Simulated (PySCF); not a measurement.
B(Cl)2(Et) (C2H5BCl2), SMILES ClB(Cl)CC. Heavy atoms are numbered as in [B:1]([Cl:2])([Cl:3])[CH2:4][CH3:5]. Hydrogens are named by the atom that carries them.

The structure is a stationary point at PBE0-D3(BJ)/def2-SVP. One conformer was computed; it need not be the lowest.

Level of theory: HF/def2-TZVP (PySCF).

Atomic charges (e), one atom of each kind:

```tsv
atom	Mulliken	Löwdin	meta-Löwdin	IAO
B1	0.30	-1.24	0.28	0.31
Cl2	-0.15	___	-0.11	-0.11
C4 (CH2)	-0.27	-0.27	-0.29	-0.39
C5 (CH3)	-0.28	___	-0.27	-0.35
H on C4	0.12	0.16	0.11	0.14
H on C5	0.11	___	0.09	0.12
```

Problem. Fill in the missing entries. (Estimate from the structure and the level; the computed values follow.)

Solution. 
- Cl2, Löwdin: 0.56
- C5 (CH3), Löwdin: -0.28
- H on C5, Löwdin: 0.12

Problem. Give the Mayer and Wiberg (Löwdin basis) orders of the bonds. (Estimate from the structure and the level; the computed values follow.)

Solution. 
| bond | Mayer | Wiberg |
|---|---|---|
| B1–Cl2 | 1.25 | 2.12 |
| B1–Cl3 | 1.25 | 2.11 |
| B1–C4 | 1.06 | 1.30 |
| C4–C5 | 0.96 | 1.26 |
